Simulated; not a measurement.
The numbers below are computed, except where a source is named.
Ionisation ladder of gallium, from Ga to Ga11+. Each ion is in the ground configuration listed by NIST, and IE = E(next ion) - E(this ion). Code: a radial shooting solver on a logarithmic mesh with Libxc functionals. Model: Dirac Kohn-Sham, PBEsol, spin-unpolarised, spherical densities, point nucleus; open shells fill j = l - 1/2 first.

| species | configuration | E (hartree) | IE, Delta-SCF (eV) | -e(HOMO) (eV) | HOMO | <r> HOMO (bohr) | IE, NIST (eV) | kind | error (eV) |
|---|---|---|---|---|---|---|---|---|---|
| Ga | [Ar] 3d10 4s2 4p1 | -1942.54270 | 5.760 | 2.615 | 4p1/2 | 3.35 | 5.999 | exp. | -0.239 |
| Ga+ | [Ar] 3d10 4s2 | -1942.33102 | 21.137 | 16.361 | 4s1/2 | 2.21 | 20.515 | exp. | +0.622 |
| Ga2+ | [Ar] 3d10 4s1 | -1941.55426 | 31.122 | 26.030 | 4s1/2 | 2.07 | 30.726 | exp. | +0.396 |
| Ga3+ | [Ar] 3d10 | -1940.41056 | 63.641 | 52.264 | 3d5/2 | 0.789 | 63.24 | exp. | +0.400 |
| Ga4+ | [Ar] 3d9 | -1938.07181 | 88.074 | 75.450 | 3d5/2 | 0.745 | 86.0 | semi-emp. | +2.064 |
| Ga5+ | [Ar] 3d8 | -1934.83516 | 114.83 | 101.08 | 3d5/2 | 0.709 | 113 | theory | +2.1 |
| Ga6+ | [Ar] 3d7 | -1930.61523 | 143.72 | 128.93 | 3d5/2 | 0.679 | 141 | theory | +2.9 |
| Ga7+ | [Ar] 3d6 | -1925.33379 | 174.59 | 158.83 | 3d5/2 | 0.652 | 170 | theory | +4.7 |
| Ga8+ | [Ar] 3d5 | -1918.91773 | 207.35 | 190.66 | 3d5/2 | 0.629 | 211 | theory | -3.7 |
| Ga9+ | [Ar] 3d4 | -1911.29781 | 242.69 | 225.06 | 3d3/2 | 0.605 | 244 | theory | -1.3 |
| Ga10+ | [Ar] 3d3 | -1902.37920 | 279.09 | 260.60 | 3d3/2 | 0.586 | 280 | theory | -0.9 |
| Ga11+ | [Ar] 3d2 | -1892.12294 | 317.17 | 297.85 | 3d3/2 | 0.569 | 319 | theory | -1.8 |

Reference values: NIST Atomic Spectra Database (exp. = measured, semi-emp. = semi-empirical, theory = theoretical value adopted there). Errors are taken from the NIST values before rounding. The ionisation energy per charge of the ion left behind rises most, in proportion, at Ga+ ([Ar] 3d10 4s2), from 5.760 to 10.568 eV. Against the entries that are not theoretical the mean signed error is +0.7 % and the largest -4.0 %. Spin polarisation and multiplet splitting are left out, so open shells lie too high by an amount that depends on their filling.

Beside tabulated values, note that spin-unpolarised runs miss the spin-polarisation part of the exchange energy of open shells.

Run times: 13 timed runs behind this took 0.1 to 5.5 s of wall time each (median 0.12 s), on one thread (processor not recorded).
